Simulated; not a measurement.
Cm+, configuration [Rn] 5f7 7s2 (the NIST ground configuration).

All-electron calculation, scalar-relativistic Kohn-Sham, LDA (Slater exchange, Perdew-Wang correlation), spin-polarised, spherical densities, point nucleus; open shells are filled with parallel spins first (spin-orbit coupling, left out, can overturn this in heavy ions). Program: a radial shooting solver on a logarithmic mesh with Libxc functionals.

Energy parts (eV):
part                       energy
total                  -849278.78
kinetic                1019997.37
electron-nucleus      -2168894.90
Hartree                 313086.61
exchange-correlation    -13467.86

Orbitals (lengths in bohr, moments of r in powers of bohr; <r^-3> diverges for s and p1/2):
orbital  occ.  eigenvalue (eV)  <r^-3>
1s up       1        -128898.5       -
1s down     1        -128898.5       -
2s up       1        -24510.69       -
2s down     1        -24510.64       -
2p up       3        -20027.44   57070
2p down     3        -20027.39   57070
3s up       1        -6281.182       -
3s down     1        -6280.374       -
3p up       3        -5050.651   14080
3p down     3        -5049.811   14080
3d up       5        -4057.631    1501
3d down     5        -4056.949    1501
4s up       1        -1647.715       -
4s down     1        -1647.114       -
4p up       3        -1246.781    3788
4p down     3        -1246.224    3788
4d up       5        -869.5359   371.3
4d down     5        -868.9232   371.3
4f up       7        -478.2889   84.53
4f down     7        -477.4335   84.55
5s up       1        -383.0094       -
5s down     1        -380.3559       -
5p up       3        -256.3024   944.3
5p down     3        -252.9830   952.7
5d up       5        -130.2126   76.69
5d down     5        -126.3349   77.48
5f up       7         -16.1634   8.678
5f down     0         -12.4096   8.358
6s up       1         -65.5617       -
6s down     1         -61.9579       -
6p up       3         -34.9269   154.6
6p down     3         -32.2745   145.1
7s up       1         -10.9752       -
7s down     1         -10.4950       -

The highest occupied level is 7s down at -10.495 eV. The configuration is held as typed, so some empty levels lie below it. Summed over all electrons, <r^2> = 77.92 bohr^2, which gives a Langevin (diamagnetic) susceptibility term of -61.7 x 10^-6 cm^3/mol. Spin moment in Bohr magnetons: 7. The density falls to 0.001 e/bohr^3 at r = 4.79 bohr.

The run behind this took 0.37 s on one thread (processor not recorded).
